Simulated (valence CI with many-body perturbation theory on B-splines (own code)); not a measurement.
**E1 transitions of Rg XLVII**

Method: configuration interaction combined with many-body perturbation theory (CI+MBPT): five valence electrons over a frozen Dirac-Fock core [Kr] 4d10 4f14, radial functions for each j: 11 s, 11 p, 10 d, 8 f, 5 g, 2 h, with the one-electron correlation potential Σ1, the two-electron term Σ2, the three-electron term Σ3, Breit, model QED; selected CI, second order for the rest, scaled by the run's own slope (own B-spline code, finite nucleus).

The last digits are not significant, and no measured levels were compared; by estimate large intervals hold to a few tenths of a per cent, small ones and those within an open d or f shell to about a per cent. The list stops below the first excitations out of the core. The start configuration was taken from a lighter ion of the sequence.

Lines 1 to 10 of 10 in falling wavelength, among levels below 2945600 cm⁻¹, chosen from the strongest by gf and those to the six lowest levels. Wavelengths and rates use the calculated energies. Electric multipoles are in the length gauge with retardation, E1 and E2 with the static RPA response of the core. Weak lines are less certain than strong ones. Lines between different terms over intervals too small for the method are left out, as are lines whose strength nearly cancels. The highest levels of a list are the least certain.

Levels are named by their leading jj configuration (3d3/2^4 stands for four electrons in 3d with j = 3/2), which in mixed levels can hold well under half, so a name can repeat and another be missing.

```tsv
λ vac (nm)	Upper	Lower	A (s⁻¹)	S (a.u.)
39.03	(5s^2 5p1/2 5p3/2^2) J=3/2	(5s^2 5p1/2^2 5d5/2) J=5/2	1.85e+05	2.18e-05
34.38	(5s^2 5p1/2 5p3/2^2) J=5/2	(5s^2 5p1/2^2 5d5/2) J=5/2	7.51e+05	9.04e-05
15.44	(5s^2 5p1/2 5p3/2^2) J=3/2	(5s^2 5p1/2^2 5d3/2) J=3/2	5.82e+04	4.23e-07
14.66	(5s^2 5p1/2 5p3/2^2) J=5/2	(5s^2 5p1/2^2 5d3/2) J=3/2	5.55e+06	5.18e-05
13.68	(5s^2 5p1/2 5p3/2^2) J=1/2	(5s^2 5p1/2^2 5d3/2) J=3/2	4.36e+06	1.10e-05
11.66	(5s 5p1/2^2 5p3/2^2) J=5/2	(5s^2 5p1/2 5p3/2^2) J=5/2	1.82e+10	8.54e-02
11.21	(5s 5p1/2^2 5p3/2^2) J=5/2	(5s^2 5p1/2 5p3/2^2) J=3/2	2.43e+10	1.01e-01
7.449	(5s^2 5p1/2^2 5d3/2) J=3/2	(5s^2 5p1/2^2 5p3/2) J=3/2	5.65e+10	4.61e-02
5.768	(5s^2 5p1/2^2 5d5/2) J=5/2	(5s^2 5p1/2^2 5p3/2) J=3/2	7.91e+11	4.49e-01
3.469	(5s 5p1/2^2 5p3/2^2) J=5/2	(5s^2 5p1/2^2 5p3/2) J=3/2	7.44e+11	9.20e-02
```

Time and hardware: the calculation behind this needed 2.2 min of wall time on one thread of AMD EPYC 7R43 (Zen 3). The host was shared, so the time is rough.
